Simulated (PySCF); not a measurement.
# Worked example: the barrier

An elementary step of CH₄BFO, closed shell (CH₄BFO ([CH3][B]([OH])[F]) → CH₃BO ([CH3][B][O]) + HF; bonds formed: F2–H4; bonds broken: B1–F2, O3–H4). “Start” is the structure reached by relaxing down from the saddle towards the reactants; PBE0-D4/def2-TZVP structures. The saddle:

B1  (-0.422, 0.040, -0.368)
F2  (0.605, -0.858, -1.507)
O3  (-1.358, 0.117, -1.208)
H4  (-0.397, -0.556, -1.849)
C5  (0.261, 0.274, 0.983)
H6  (-0.392, 0.837, 1.651)
H7  (1.193, 0.827, 0.847)
H8  (0.510, -0.681, 1.452)
(Å)

Program: PySCF 2.14 with density fitting (its default auxiliary sets; JK sets also for MP2 and CCSD(T)). Basis: def2-TZVPP and def2-QZVPP. Cores are frozen in the correlated methods.

Energies in eV:

| quantity | saddle | start |
| --- | --- | --- |
| Hartree–Fock, triple zeta (X = 3) | -6512.03073 | -6515.09292 |
| Hartree–Fock, quadruple zeta (X = 4) | -6512.32897 | -6515.39443 |
| MP2 correlation, X = 3 | -21.39094 | -20.73011 |
| MP2 correlation, X = 4 | -23.09536 | -22.42824 |
| CCSD(T) correlation, X = 3 | -22.63826 | -22.05733 |

**Question.** Work out the barrier at the basis limit: extrapolate Hartree–Fock as E(X) = E∞ + A exp(−7.88 √X) and the MP2 correlation as E(X) = E∞ + B X^−2.97 (the exponents that Neese and Valeev fitted for def2-TZVPP and QZVPP), then add CCSD(T) − MP2 in triple zeta.

**Answer.** Each step is linear, so take the differences first (saddle − start): Hartree–Fock 3.06219 (X = 3) and 3.06546 (X = 4); MP2 correlation -0.66083 and -0.66712; CCSD(T) correlation -0.58093.
Two points give E∞ = E(4) + w [E(4) − E(3)], with w = 1/(exp(7.88 (2 − √3)) − 1) = 0.1377 for Hartree–Fock and w = 1/((4/3)^2.97 − 1) = 0.7407 for the correlation.
Hartree–Fock: 3.06546 + 0.1377 × 0.00327 = 3.0659 eV.
MP2 correlation: -0.66712 + 0.7407 × (-0.00629) = -0.6718 eV.
CCSD(T) − MP2: -0.58093 − (-0.66083) = 0.0799 eV.
Sum: 3.0659 + (-0.6718) + 0.0799 = 2.4740 eV, or 57.05 kcal/mol. Plain CCSD(T) in triple zeta gives 2.4813 eV, so the larger basis shifts the result by -0.0073 eV.

No T1 diagnostic of these runs exceeds 0.016.

Labels in which every atom is bracketed show which atoms are joined, not bond orders.

For scale, one of the runs: CCSD(T)/def2-TZVPP, 180 basis functions, launched by `OMP_NUM_THREADS=4 python run.py`. Hardware: 4 CPU threads of an Arm Neoverse V2, shared host. Wall time 4 min; peak host memory 2 GiB.
